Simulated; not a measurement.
Reactions of CH₂BF₃O, SMILES `OC(F)(F)BF`.

Program: an electronic-structure code. Geometries: PBE0-D4/def2-TZVP. ΔE: electronic, gas phase. CCSD(T)/CBS is the MP2 limit (def2-TZVPP, def2-QZVPP) plus CCSD(T) − MP2 in def2-TZVPP, frozen cores. This one scheme is used for every species. Functionals use def2-TZVPP. Each species was taken in one conformer, which may not be the lowest.

```
                                                                     reaction  CCSD(T)/CBS(def2) (kJ/mol)
`OC(F)(F)BF` + `O[SiH2]O[SiH2][SiH3]` → `FBO[SiH2][SiH3]` + `O[SiH2]C(O)(F)F`                           ?
                                     `OC(F)(F)BF` + HCl → `OC(F)(F)Cl` + `BF`                          58
                  `OC(F)(F)BF` + `C=C(N)[SiH3]` → `C=C([SiH3])NBF` + `OC(F)F`                        -158
                              `OC(F)(F)BF` + `NCNCO` → `OCNBF` + `NCC(O)(F)F`                        -189
                                    `OC(F)(F)BF` + `C=N` → `C=NBF` + `OC(F)F`                        -107
                  `OC(F)(F)BF` + `CC([SiH3])S` → `CBC(O)(F)F` + `FC([SiH3])S`                           ?
                        `OC(F)(F)BF` + `C[SiH2]N` → `CBF` + `N[SiH2]C(O)(F)F`                         -12
                                      `OC(F)(F)BF` + CH₄ → `CBC(O)(F)F` + H–F                         138
                                          `OC(F)(F)BF` + H₂ → `BF` + `OC(F)F`                           ?
```

Fill in the missing values. (Estimate.)

The calculation gave: `OC(F)(F)BF` + `O[SiH2]O[SiH2][SiH3]` → `FBO[SiH2][SiH3]` + `O[SiH2]C(O)(F)F`: -15.5 kJ/mol; `OC(F)(F)BF` + `CC([SiH3])S` → `CBC(O)(F)F` + `FC([SiH3])S`: +190.0 kJ/mol; `OC(F)(F)BF` + H₂ → `BF` + `OC(F)F`: -38.1 kJ/mol.

Largest T1 diagnostic: 0.014, for `C=NBF`.

Wall times of runs on species here (2 to 13 atoms): PBE0-D4/def2-TZVPP single point (24 runs), 0.05 to 4.5 s each; MP2/def2-QZVPP single point (17 runs), 7.5 to 44 s each; PBE0-D4/def2-TZVP relaxation (24 runs), 0.15 to 95 s each; CCSD(T)/def2-TZVPP single point (24 runs), 0.1 s to 17 min each. They ran on 2 to 4 threads of various AMD EPYC, Arm Neoverse and Intel Xeon processors (where recorded). Some hosts were shared, so the times are rough. The program was a development build.
